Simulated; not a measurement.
Reactions of `BCC(C)C`.

Isolated molecules relaxed with PBE0-D4/def2-TZVP; ΔE leaves out vibrations. CCSD(T)/CBS adds triple-zeta CCSD(T) − MP2 to the extrapolated MP2 energy (def2 sets, frozen cores). This one scheme is used for every species. DFT in def2-TZVPP. For Ga outer-core shells are correlated without core-valence functions, which leaves a few kJ/mol of doubt a bond. Scalar relativity is left out up to krypton. Each species was taken in one conformer, which may not be the lowest.

```csv
reaction,r2SCAN-D4 (kJ/mol)
`BCC(C)C` + NH₃ → `BCC(C)N` + CH₄,17
`BCC(C)C` + `CC(C)C` → `CC(C)CC(C)(C)C` + BH₃,62
`BCC(C)C` → `CBC(C)C`,-44
`BCC(C)C` + `OCO[SiH3]` → `BOCO[SiH3]` + `CC(C)C`,-148
`BCC(C)C` → `BC(C)(C)C`,9
`BCC(C)C` + H₂ → `CC(C)C` + BH₃,-8
`BCC(C)C` + `[SiH3][GaH][SH]` → `B[S][GaH][SiH3]` + `CC(C)C`,-85
`BCC(C)C` + H₂O → `BCC(C)O` + CH₄,17
```

(1) Give the CCSD(T)/CBS values in the same order. (Estimate.)

Largest T1 diagnostic: 0.014, for `B[S][GaH][SiH3]`.

Results:

(1) Computed: 22, 49, -39, -149, 8, -15, -85, 28 kJ/mol.

Wall-clock times of runs on species here: PBE0-D4/def2-TZVP vibrational analysis (13 runs), 0.15 s to 4.8 min each. They ran on 2 to 4 threads of various AMD EPYC, Arm Neoverse and Intel Xeon processors (where recorded), plus one NVIDIA H100 GPU for 2 of the runs. Some shared hosts and GPUs; development build.
